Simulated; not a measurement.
Reactions of AlH$_{6}$PSi, SMILES `[AlH2][SiH2]P`.

Gas-phase electronic energies from the program, PBE0-D4/def2-TZVP geometries. CCSD(T)/CBS adds triple-zeta CCSD(T) − MP2 to the extrapolated MP2 energy (def2 sets, frozen cores). This one scheme is used for every species. Functionals use def2-TZVPP. B3LYP here is the variant with VWN-RPA as its local correlation; programs differ in this. Each species was taken in one conformer, which may not be the lowest.

```json
{"reaction": "`[AlH2][SiH2]P` + H₂ → PH₃ + `[AlH2][SiH3]`", "CCSD(T)/CBS(def2) (eV)": "0.03"}
{"reaction": "`[AlH2][SiH2]P` + CH₃OH → `CO[SiH2]P` + `[AlH3]`", "CCSD(T)/CBS(def2) (eV)": "?"}
{"reaction": "`[AlH2][SiH2]P` + `B1C[SiH2]1` → `PB1C[SiH2]1` + `[AlH2][SiH3]`", "CCSD(T)/CBS(def2) (eV)": "-0.08"}
{"reaction": "`[AlH2][SiH2]P` + `C=C` → `C=C[SiH2][AlH2]` + PH₃", "CCSD(T)/CBS(def2) (eV)": "0.27"}
{"reaction": "`[AlH2][SiH2]P` + HCl → `[AlH2][SiH2]Cl` + PH₃", "CCSD(T)/CBS(def2) (eV)": "?"}
{"reaction": "`[AlH2][SiH2]P` + `OCS` → `OCSP` + `[AlH2][SiH3]`", "CCSD(T)/CBS(def2) (eV)": "0.05"}
{"reaction": "`[AlH2][SiH2]P` + `CCO` → `CCO[SiH2]P` + `[AlH3]`", "CCSD(T)/CBS(def2) (eV)": "?"}
{"reaction": "`[AlH2][SiH2]P` + PH₃ → `PP` + `[AlH2][SiH3]`", "CCSD(T)/CBS(def2) (eV)": "0.23"}
{"reaction": "`[AlH2][SiH2]P` + H₂S → `[AlH2][SiH2]S` + PH₃", "CCSD(T)/CBS(def2) (eV)": "-0.34"}
{"reaction": "`[AlH2][SiH2]P` + H₂ → `[SiH3]P` + `[AlH3]`", "CCSD(T)/CBS(def2) (eV)": "-0.11"}
```

Question: Fill in the missing values. (Best estimate.)

Answer: Computed: `[AlH2][SiH2]P` + CH₃OH → `CO[SiH2]P` + `[AlH3]`: -0.84 eV; `[AlH2][SiH2]P` + HCl → `[AlH2][SiH2]Cl` + PH₃: -0.68 eV; `[AlH2][SiH2]P` + `CCO` → `CCO[SiH2]P` + `[AlH3]`: -0.85 eV.

Largest T1 diagnostic: 0.017, for `PB1C[SiH2]1`.

Wall times of runs on species here (2 to 14 atoms): PBE0-D4/def2-TZVPP single point (21 runs), 0.05 to 7.5 s each on 2 to 4 threads; PBE0-D4/def2-TZVP relaxation (21 runs), 0.15 s to 2.1 min each on 2 to 4 threads; CCSD(T)/def2-TZVPP single point (21 runs), 0.1 s to 7.4 min each on 2 to 4 threads; PBE0-D4/def2-TZVP vibrational analysis (19 runs), 0.15 s to 4.9 min each on 2 threads. They ran on various AMD EPYC, Arm Neoverse and Intel Xeon processors (where recorded). Some hosts were shared with other jobs. The program was a development build.
